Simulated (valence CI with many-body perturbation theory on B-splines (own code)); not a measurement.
E1 line list for Ds XLV

Method: configuration interaction combined with many-body perturbation theory (CI+MBPT): six valence electrons over a frozen Dirac-Fock core [Kr] 4d10 4f14, radial functions for each j: 9 s, 9 p, 8 d, 6 f, 3 g, 1 h, with the one-electron correlation potential Σ1, the two-electron term Σ2, the three-electron term Σ3, Breit, model QED; selected CI, second order for the rest, scaled by the run's own slope (own B-spline code, finite nucleus).

No measured spectrum was set against this ion. As an estimate, large intervals hold to a few tenths of a per cent, small ones and those within an open d or f shell to about a per cent. The list stops below the first excitations out of the core. The start configuration was taken from a lighter ion of the sequence.

Lines 1 to 31 of 31 in falling wavelength, among levels below 348.89 eV, chosen from the strongest by gf and those to the six lowest levels. Wavelengths and rates use the calculated energies. Electric multipoles are in the length gauge with retardation, E1 and E2 with the static RPA response of the core. Weak lines are less certain than strong ones. Lines between different terms over intervals too small for the method are left out, as are lines whose strength nearly cancels. The highest levels of a list are the least certain.

Levels are named by their leading jj configuration (3d3/2^4 stands for four electrons in 3d with j = 3/2), which in mixed levels can hold well under half, so a name can repeat and another be missing.

| λ vac (nm) | Upper | Lower | A (s⁻¹) | log gf | Branch % |
| --- | --- | --- | --- | --- | --- |
| 82.55 | (5s^2 5p1/2 5p3/2^3) J=1 | (5s^2 5p1/2^2 5p3/2 5d5/2) J=1 | 1.36e+03 | -6.38 | 0.0 |
| 70.37 | (5s 5p1/2^2 5p3/2^3) J=2 | (5s^2 5p1/2^2 5d3/2^2) J=2 | 5.75e+02 | -6.67 | 0.0 |
| 67.24 | (5s^2 5p1/2 5p3/2^3) J=2 | (5s^2 5p1/2^2 5p3/2 5d5/2) J=1 | 6.35e+04 | -4.67 | 0.1 |
| 57.46 | (5s^2 5p1/2 5p3/2^3) J=2 | (5s^2 5p1/2^2 5p3/2 5d5/2) J=3 | 1.54e+04 | -5.42 | 0.0 |
| 46.59 | (5s^2 5p1/2 5p3/2^3) J=1 | (5s^2 5p1/2^2 5p3/2 5d5/2) J=2 | 3.48e+05 | -4.47 | 0.2 |
| 41.29 | (5s^2 5p1/2 5p3/2^3) J=2 | (5s^2 5p1/2^2 5p3/2 5d5/2) J=2 | 7.31e+05 | -4.03 | 0.7 |
| 18.30 | (5s^2 5p1/2 5p3/2^3) J=1 | (5s^2 5p1/2^2 5p3/2 5d3/2) J=1 | 1.27e+05 | -5.72 | 0.1 |
| 18.04 | (5s^2 5p1/2 5p3/2^3) J=1 | (5s^2 5p1/2^2 5p3/2 5d3/2) J=0 | 1.64e+06 | -4.62 | 1.1 |
| 17.48 | (5s^2 5p1/2 5p3/2^3) J=2 | (5s^2 5p1/2^2 5p3/2 5d3/2) J=3 | 1.87e+06 | -4.37 | 1.7 |
| 17.47 | (5s^2 5p1/2 5p3/2^3) J=1 | (5s^2 5p1/2^2 5p3/2 5d3/2) J=2 | 1.47e+06 | -4.69 | 1.0 |
| 17.42 | (5s^2 5p1/2 5p3/2^3) J=2 | (5s^2 5p1/2^2 5p3/2 5d3/2) J=1 | 6.50e+06 | -3.83 | 5.8 |
| 16.67 | (5s^2 5p1/2 5p3/2^3) J=2 | (5s^2 5p1/2^2 5p3/2 5d3/2) J=2 | 9.12e+05 | -4.72 | 0.8 |
| 11.56 | (5s 5p1/2^2 5p3/2^3) J=2 | (5s^2 5p1/2 5p3/2^3) J=2 | 1.82e+10 | -0.74 | 1.0 |
| 11.47 | (5s^2 5p1/2^2 5d3/2^2) J=2 | (5s^2 5p1/2^2 5p3/2 5d5/2) J=1 | 1.69e+08 | -2.78 | 0.2 |
| 11.20 | (5s 5p1/2^2 5p3/2^3) J=2 | (5s^2 5p1/2 5p3/2^3) J=1 | 2.22e+10 | -0.68 | 1.2 |
| 11.15 | (5s^2 5p1/2^2 5d3/2^2) J=2 | (5s^2 5p1/2^2 5p3/2 5d5/2) J=3 | 1.31e+08 | -2.91 | 0.1 |
| 10.73 | (5s^2 5p1/2^2 5d3/2^2) J=0 | (5s^2 5p1/2^2 5p3/2 5d5/2) J=1 | 9.95e+07 | -3.77 | 0.1 |
| 10.36 | (5s^2 5p1/2^2 5d3/2^2) J=2 | (5s^2 5p1/2^2 5p3/2 5d5/2) J=2 | 2.19e+07 | -3.75 | 0.0 |
| 7.897 | (5s^2 5p1/2^2 5p3/2 5d3/2) J=1 | (5s^2 5p1/2^2 5p3/2^2) J=0 | 2.16e+10 | -1.22 | 26.4 |
| 7.722 | (5s^2 5p1/2^2 5d3/2^2) J=2 | (5s^2 5p1/2^2 5p3/2 5d3/2) J=3 | 2.68e+10 | -0.92 | 27.6 |
| 7.709 | (5s^2 5p1/2^2 5d3/2^2) J=2 | (5s^2 5p1/2^2 5p3/2 5d3/2) J=1 | 3.44e+10 | -0.81 | 35.4 |
| 7.683 | (5s^2 5p1/2^2 5p3/2 5d3/2) J=2 | (5s^2 5p1/2^2 5p3/2^2) J=2 | 3.28e+10 | -0.84 | 100.0 |
| 7.558 | (5s^2 5p1/2^2 5d3/2^2) J=2 | (5s^2 5p1/2^2 5p3/2 5d3/2) J=2 | 3.56e+10 | -0.82 | 36.7 |
| 7.534 | (5s^2 5p1/2^2 5p3/2 5d3/2) J=1 | (5s^2 5p1/2^2 5p3/2^2) J=2 | 6.03e+10 | -0.81 | 73.6 |
| 7.522 | (5s^2 5p1/2^2 5p3/2 5d3/2) J=3 | (5s^2 5p1/2^2 5p3/2^2) J=2 | 6.36e+09 | -1.42 | 100.0 |
| 7.367 | (5s^2 5p1/2^2 5d3/2^2) J=0 | (5s^2 5p1/2^2 5p3/2 5d3/2) J=1 | 1.23e+11 | -1.00 | 99.9 |
| 6.027 | (5s^2 5p1/2^2 5p3/2 5d5/2) J=2 | (5s^2 5p1/2^2 5p3/2^2) J=2 | 4.73e+11 | 0.11 | 100.0 |
| 5.912 | (5s^2 5p1/2^2 5p3/2 5d5/2) J=1 | (5s^2 5p1/2^2 5p3/2^2) J=0 | 7.53e+11 | 0.07 | 89.9 |
| 5.789 | (5s^2 5p1/2^2 5p3/2 5d5/2) J=3 | (5s^2 5p1/2^2 5p3/2^2) J=2 | 1.37e+12 | 0.68 | 100.0 |
| 5.705 | (5s^2 5p1/2^2 5p3/2 5d5/2) J=1 | (5s^2 5p1/2^2 5p3/2^2) J=2 | 8.48e+10 | -0.91 | 10.1 |
| 3.614 | (5s 5p1/2^2 5p3/2^3) J=2 | (5s^2 5p1/2^2 5p3/2^2) J=2 | 1.80e+12 | 0.25 | 97.8 |

Q: How does gf follow from A for the line at 11.20 nm?

A: gf = 1.4992 × (2J+1)_upper × A / σ², with σ = 892819 cm⁻¹ and 2J+1 = 5: gf = 0.209.

Run time: the calculation behind this took 7.2 min of wall time on one thread of Intel Xeon at 2.3 GHz. The host was shared, so the time is rough.
